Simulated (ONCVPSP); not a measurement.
## PBEsol ONCV dataset for lanthanum (La), fully relativistic all-electron reference.

```json
{
 "Element": "La (Z = 57)",
 "Generator": "ONCVPSP 4.0.1",
 "Type": "optimised norm-conserving Vanderbilt (ONCV)",
 "Functional": "PBEsol",
 "Relativity": "fully relativistic",
 "Frozen core": "[Kr] 4d10",
 "Valence charge": "11",
 "Reference configuration": "5s2 5p6 5d1 6s1 6p1",
 "Partial waves": "5s+6s: rc 2.90 bohr, ncon 3, nbas 6, qcut 3.3 1/bohr, 2 projectors; 5p+6p: rc 3.25 bohr, ncon 4, nbas 8, qcut 3.9 1/bohr, 2 projectors; 5d: rc 3.30 bohr, ncon 5, nbas 10, qcut 5.1 1/bohr, 2 projectors, debl 0.8 Ha; f scattering state at 0.12 Ha: rc 2.75 bohr, ncon 4, nbas 7, qcut 3.9 1/bohr, 2 projectors, debl 2.4 Ha",
 "Local potential": "polynomial inside 2.55 bohr (lpopt 5, dvloc0 0 Ha)",
 "Core correction": "Teter function, fcfact 5.25, rcfact 1.8"
}
```

Open shells are filled in proportion to 2j + 1.

In the f channel the program set the typed energies aside and used -0.197, 2.203 Ha (j = l + 1/2; the other j can differ).

All-electron outer shells of the reference configuration (PBEsol, scalar-relativistic, ld1.x):

```csv
shell,level (eV),outermost node (bohr),outermost maximum (bohr)
4d,-104.90,0.32,0.68
5s,-40.06,0.77,1.41
5p,-23.49,0.83,1.58
6s,-4.31,1.86,3.74
5d,-3.97,0.95,2.19
6p,-1.86,2.19,4.93
```

Calculated quality:

```json
{"Cutoffs needed": "6.1 Ha and 7.6 Ha (the cutoffs (Ha) at which the residual kinetic energy of the hardest occupied pseudo-wave falls to 1 and 0.1 mHa per electron) The cutoffs count occupied waves only; projector 2 of the f channel, the hardest unoccupied one, needs 38 Ha at the loose tolerance.", "Ghost test": "no bound ghost flagged but for a GHOST(-) flag that falls on a real empty level of the atom; no localised positive-energy state flagged", "Largest excitation error": "+1423 meV (all-electron minus pseudo) for 4f1 5s2 5p6 5d0 6s1 6p0, out of 4 test configurations", "rms error of d²Exc/dni dnj": "5.67 mHa without and 2.51 mHa with the model core"}
```

Generation and tests took about 12 s on one core of a shared server CPU.
